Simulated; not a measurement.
A set of 12 reactions (redistribution), with CCSD(T)/CBS values in kJ/mol:

```tsv
reaction	ΔE
`[SH][GeH]` + `[OH][Cd][F]` → `[OH][GeH]` + `[F][Cd][SH]`	-66.3
`CO[SiH](C)N` + `C[Si](O)(F)[TeH]` → `C[SiH](N)[TeH]` + `CO[Si](C)(O)F`	-17.0
`[CH3][Sc]([CH3])[OH]` + `C[SiH2]N[SiH3]` → `[CH3][Sc]([CH3])[CH3]` + `O[SiH2]N[SiH3]`	97.0
`[NH2][AlH][SiH2]S` + `FC[SiH]([SiH3])Cl` → `[NH2][AlH][SiH]([SiH3])Cl` + `FC[SiH2]S`	-4.9
`[NH2][Al]1[SiH2][S]1` + `B/C=C/[SiH3]` → `[BH2][Al]1[SiH2][S]1` + `N/C=C/[SiH3]`	152.7
`C=C[SiH2]CN` + `CO[SiH](N)F` → `NC[SiH2]F` + `C=C[SiH](N)OC`	14.7
`N[SiH](N)[GeH3]` + `C/N=C/N[SiH3]` → `N[SiH](N)N[SiH3]` + `C/N=[CH]\[GeH3]`	-46.1
`N[SiH](N)[GeH3]` + `N[Si]1(F)CO1` → `F[Si]1([GeH3])CO1` + `N[SiH](N)N`	-2.0
`[NH2][AlH][SiH2][SiH2]Cl` + `C[S][SbH2]` → `CS[SiH2][AlH][NH2]` + `Cl[SiH2][SbH2]`	-28.9
`[OH][Y]([OH])[Cl]` + `COB(Cl)OC` → `[OH][Y]([Cl])[Cl]` + `COB(O)OC`	-90.7
`C[O][Sn][OH]` + `C[S][Ge][F]` → `C[O][Sn][S]C` + `[OH][Ge][F]`	-16.7
`N[SiH2][GaH2]` + `FC([SiH3])[SiH2]S` → `N[SiH2]C(F)[SiH3]` + `S[SiH2][GaH2]`	-10.2
```

Calculated with an electronic-structure code (gas phase, PBE0-D4/def2-TZVP geometries, no zero-point term in ΔE). CCSD(T)/CBS is the MP2 limit (def2-TZVPP, def2-QZVPP) plus CCSD(T) − MP2 in def2-TZVPP, frozen cores. Double bonds are as drawn, so ΔE can hold a change between cis and trans. Functionals use def2-TZVPP. B3LYP here is the variant with VWN-RPA as its local correlation; programs differ in this. Elements past krypton have def2 core potentials. For Cd, Ga, Ge, Sb, Sc, Sn, Te, Y outer-core shells are correlated without core-valence functions, which leaves a few kJ/mol of doubt a bond. Scalar relativity is left out up to krypton. Each species was taken in one conformer, which may not be the lowest.

(1) Give the mean, mean absolute and largest difference (level minus CCSD(T)/CBS, kJ/mol) for: PBE-D4, B3LYP-D4, ωB97X-V, ωB97M-V, B2PLYP, r2SCAN, B3LYP, HF/def2-TZVPP, CCSD/def2-TZVPP, CCSD(T)/def2-TZVPP, HF/def2-QZVPP, SCS-MP2/def2-QZVPP, HF/CBS(def2), CCSD/CBS(def2). (Estimate.)

The largest T1 diagnostic in the set is 0.017, for `[OH][Cd][F]` (customary mark 0.02).

CCSD(T)/CBS is a level of theory with its own doubt, and the functionals carry their triple-zeta basis error, so these figures describe this set and don't rank the functionals.

Answers

(1) The calculation gave: 
| level | mean | mean absolute | largest |
| --- | --- | --- | --- |
| PBE-D4 | 2.3 | 8.3 | -31.2 |
| B3LYP-D4 | 1.1 | 2.9 | 12.2 |
| ωB97X-V | 0.5 | 3.0 | 11.1 |
| ωB97M-V | -0.4 | 1.8 | 5.0 |
| B2PLYP | 1.2 | 1.8 | 8.4 |
| r2SCAN | 0.8 | 4.6 | -17.1 |
| B3LYP | 1.5 | 3.9 | 16.6 |
| HF/def2-TZVPP | -3.6 | 5.7 | -28.8 |
| CCSD/def2-TZVPP | -0.5 | 1.7 | 4.6 |
| CCSD(T)/def2-TZVPP | 0.1 | 1.1 | 5.6 |
| HF/def2-QZVPP | -3.6 | 5.6 | -28.3 |
| SCS-MP2/def2-QZVPP | 0.3 | 2.3 | 8.0 |
| HF/CBS(def2) | -3.6 | 5.6 | -28.2 |
| CCSD/CBS(def2) | -0.6 | 1.2 | -4.1 |

Wall times of runs on species here (4 to 15 atoms): PBE-D4/def2-TZVPP single point (47 runs), 0.65 to 19 s each on 2 to 4 threads, plus one NVIDIA H100 GPU for 3 of the runs; B3LYP-D4/def2-TZVPP single point (47 runs), 0.9 to 21 s each on 2 to 4 threads, plus one NVIDIA H100 GPU for 3 of the runs; B97M-V/def2-TZVPP single point (31 runs), 1.6 to 18 s each on 2 to 4 threads; MP2/def2-QZVPP single point (44 runs), 3.4 to 72 s each on 2 to 4 threads, plus one NVIDIA H100 GPU for 4 of the runs; PBE0-D4/def2-TZVP relaxation (47 runs), 7 s to 3.1 min each on 2 to 4 threads, plus one NVIDIA H100 GPU for 4 of the runs; PBE0-D4/def2-TZVP vibrational analysis (30 runs), 13 s to 6.5 min each on 2 to 4 threads. They ran on various AMD EPYC, Arm Neoverse and Intel Xeon processors (where recorded). Some hosts and some GPUs were shared, so the times are rough. The program was a development build.
